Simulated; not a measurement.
A set of 12 reactions (group exchange), with CCSD(T)/CBS values in kJ/mol:

| reaction | ΔE |
| --- | --- |
| `C=NB(F)Br` + `C=C` → `C=NBF` + `C=CBr` | 120.8 |
| `CB1CN1[SiH3]` + `C=C=N` → `[SiH3]N1BC1` + `C=C=NC` | 73.3 |
| `O[CH2][Al]([SH])[Br]` + `C=C` → `C=CCO` + `[SH][AlH][Br]` | 0.2 |
| `[CH3][Ge]([F])([SiH3])[Cl]` + `CON` → `[CH3][Ge]([NH2])([F])[Cl]` + `CO[SiH3]` | -313.8 |
| `O=CO[SiH2]CO` + `[F][GaH2]` → `O=[CH][GaH][F]` + `OC[SiH2]O` | 54.9 |
| `[SeH][SiH]([SeH])[SeH]` + `[Cl][GaH][Cl]` → `[Cl][Ga]([Cl])[SeH]` + `[SeH][SiH2][SeH]` | -35.0 |
| `C#[C][GeH2][CH2]Cl` + `[NH2][GaH2]` → `C#[C][GeH2][GaH][NH2]` + `CCl` | -61.2 |
| `FC([SiH3])Cl` + `CF` → `FCC([SiH3])Cl` + H–F | -73.1 |
| `[CH3][Ga]([Cl])[Cl]` + `C#C` → `C#[C][Ga]([Cl])[Cl]` + CH₄ | -32.5 |
| `FBN[SiH3]` + `B[SiH2]C` → `B[SiH](C)BF` + `N[SiH3]` | 157.6 |
| `CC(F)CF` + `[SiH3][SiH2][SiH3]` → `FC[SiH]([SiH3])[SiH3]` + `CCF` | 6.9 |
| `B[SiH](C)BF` + `C#CC#N` → `N#CBF` + `B[SiH](C)C#C` | -115.8 |

Gas-phase electronic energies from the program, PBE0-D4/def2-TZVP geometries. CCSD(T)/CBS is the MP2 limit (def2-TZVPP, def2-QZVPP) plus CCSD(T) − MP2 in def2-TZVPP, frozen cores. This one scheme is used for every species. Functionals use def2-TZVPP. B3LYP here is the variant with VWN-RPA as its local correlation; programs differ in this. For Br, Ga, Ge, Se outer-core shells are correlated without core-valence functions, which leaves a few kJ/mol of doubt a bond. Scalar relativity is left out up to krypton. One conformer a species, not always the lowest.

Problem. Give the mean, mean absolute and largest difference (level minus CCSD(T)/CBS, kJ/mol) for: PBE-D4, r2SCAN-D4, ωB97M-V, B2PLYP, PBE, r2SCAN, PBE0, B3LYP, HF/def2-TZVPP, SCS-MP2/def2-TZVPP, HF/def2-QZVPP, MP2/def2-QZVPP, SCS-MP2/def2-QZVPP, CCSD/CBS(def2). (Estimate.)

Solution. The calculation gave: 
| level | mean | mean absolute | largest |
| --- | --- | --- | --- |
| PBE-D4 | 5.7 | 11.8 | 42.8 |
| r2SCAN-D4 | 4.4 | 6.5 | 22.4 |
| ωB97M-V | 2.8 | 3.5 | 11.0 |
| B2PLYP | 1.1 | 4.4 | 15.8 |
| PBE | 5.7 | 12.1 | 43.2 |
| r2SCAN | 4.4 | 6.7 | 22.6 |
| PBE0 | 4.1 | 7.8 | 25.2 |
| B3LYP | 3.0 | 7.5 | 27.9 |
| HF/def2-TZVPP | -0.9 | 13.4 | 25.5 |
| SCS-MP2/def2-TZVPP | -1.8 | 5.4 | -13.4 |
| HF/def2-QZVPP | -0.9 | 13.6 | -26.1 |
| MP2/def2-QZVPP | -1.8 | 4.5 | -20.3 |
| SCS-MP2/def2-QZVPP | -1.8 | 4.4 | -15.5 |
| CCSD/CBS(def2) | -0.4 | 1.6 | -5.1 |

The largest T1 diagnostic in the set is 0.016, for `O=[CH][GaH][F]` (customary mark 0.02).

CCSD(T)/CBS is a level of theory with its own doubt, and the functionals carry their triple-zeta basis error, so these figures describe this set and don't rank the functionals.

Wall-clock times of runs on species here (2 to 14 atoms): PBE-D4/def2-TZVPP single point (46 runs), 0.2 to 4.9 s each on 2 to 4 threads, plus one NVIDIA H100 GPU for 3 of the runs; B97M-V/def2-TZVPP single point (37 runs), 0.45 to 19 s each on 2 to 4 threads, plus one NVIDIA H100 GPU for one of the runs; MP2/def2-QZVPP single point (34 runs), 3 to 45 s each on 2 to 4 threads, plus one NVIDIA H100 GPU for 4 of the runs; PBE0-D4/def2-TZVP vibrational analysis (37 runs), 1.2 s to 5 min each on 2 to 4 threads, plus one NVIDIA H100 GPU for one of the runs. They ran on various AMD EPYC, Arm Neoverse and Intel Xeon processors (where recorded). Some hosts and some GPUs were shared with other jobs. The program was a development build.
